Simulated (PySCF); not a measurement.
Isomers of C7H13FO2, mass 148.090 u with the commonest isotopes. The calculation used PySCF 2.14.0, PBE0-D3(BJ)/def2-SVP geometry optimisation, gas phase. One conformer each, none proved a minimum here; rigid rotors.

Problem. Order these by rotational constant C, largest first.
A. `[CH3:1][O:2][CH:3]([O:4][CH3:5])/[C:6]([CH3:7])=[C:8](/[CH3:9])[F:10]` with C1–O2–C3–O4 -165°, O2–C3–O4–C5 64°, O2–C3–C6–C7 66°
B. `[CH3:1][CH2:2][C@@:3]1([O:4][C@H:5]([CH3:6])[F:7])[CH2:8][CH2:9][O:10]1` with C1–C2–C3–O4 -56°, C2–C3–O4–C5 -70°, C3–O4–C5–C6 -158°
C. `[CH3:1][O:2][C@@H:3]1[CH2:4][CH2:5][C@H:6]([CH2:7][F:8])[CH2:9][O:10]1` with C1–O2–C3–C4 -175°, C5–C6–C7–F8 180°, O2–C3–C4–C5 -69°, C3–C4–C5–C6 -52°, C4–C5–C6–C7 176°, C5–C6–C9–O10 -55°

Solution. B (827.2 MHz), A (801.1 MHz), C (704.5 MHz).

Problem. Order these by dipole moment, largest first.
A. `[CH3:1][CH2:2][C@@:3]1([O:4][C@H:5]([CH3:6])[F:7])[CH2:8][CH2:9][O:10]1` with C1–C2–C3–O4 -56°, C2–C3–O4–C5 -70°, C3–O4–C5–C6 -158°
B. `[CH3:1][O:2][CH:3]([O:4][CH3:5])/[C:6]([CH3:7])=[C:8](/[CH3:9])[F:10]` with C1–O2–C3–O4 -165°, O2–C3–O4–C5 64°, O2–C3–C6–C7 66°
C. `[CH3:1][O:2][C@@H:3]1[CH2:4][CH2:5][C@H:6]([CH2:7][F:8])[CH2:9][O:10]1` with C1–O2–C3–C4 -175°, C5–C6–C7–F8 180°, O2–C3–C4–C5 -69°, C3–C4–C5–C6 -52°, C4–C5–C6–C7 176°, C5–C6–C9–O10 -55°

Solution. A (1.92 D), C (1.75 D), B (1.08 D).

Problem. Order these by rotational constant A, smallest first.
A. `[CH3:1][CH2:2][C@@H:3]1[CH2:4][O:5][CH2:6][C@@H:7]([CH2:8][F:9])[O:10]1` with C1–C2–C3–C4 -178°, C6–C7–C8–F9 -65°, C2–C3–C4–O5 -174°, C3–C4–O5–C6 60°, C4–O5–C6–C7 -59°, O5–C6–C7–C8 -72°
B. `[CH3:1][O:2][C@@H:3]1[CH2:4][CH2:5][C@H:6]([CH2:7][F:8])[CH2:9][O:10]1` with C1–O2–C3–C4 -175°, C5–C6–C7–F8 180°, O2–C3–C4–C5 -69°, C3–C4–C5–C6 -52°, C4–C5–C6–C7 176°, C5–C6–C9–O10 -55°
C. `[CH3:1][CH2:2][C@@:3]1([O:4][C@H:5]([CH3:6])[F:7])[CH2:8][CH2:9][O:10]1` with C1–C2–C3–O4 -56°, C2–C3–O4–C5 -70°, C3–O4–C5–C6 -158°
D. `[CH3:1][O:2][CH:3]([O:4][CH3:5])/[C:6]([CH3:7])=[C:8](/[CH3:9])[F:10]` with C1–O2–C3–O4 -165°, O2–C3–O4–C5 64°, O2–C3–C6–C7 66°

Solution. C (1761 MHz), D (1801 MHz), A (2115 MHz), B (2479 MHz).

```csv
SMILES,point group,Ia (u·Å²),Ib (u·Å²),Ic (u·Å²),κ,μa (D),μb (D),μc (D)
COC(OC)/C(C)=C(/C)F,C1,280.66,581.08,630.88,-0.86,0.87,0.56,0.28
CO[C@@H]1CC[C@H](CF)CO1,C1,203.87,637.33,717.32,-0.90,1.03,1.18,0.78
CC[C@@]1(O[C@H](C)F)CCO1,C1,287.04,445.69,610.95,-0.34,1.48,0.94,0.79
CC[C@@H]1COC[C@@H](CF)O1,C1,238.98,565.98,721.06,-0.73,1.81,0.10,0.05
```

Time and hardware: 4 timed runs behind this (PBE0-D3(BJ)/def2-SVP geometry optimisation; inputs of 23 atoms) took 3 to 5.6 min of wall time each, on one thread of Arm Neoverse V1 or Arm Neoverse V2 (where recorded). Some hosts were shared, so the times are rough.
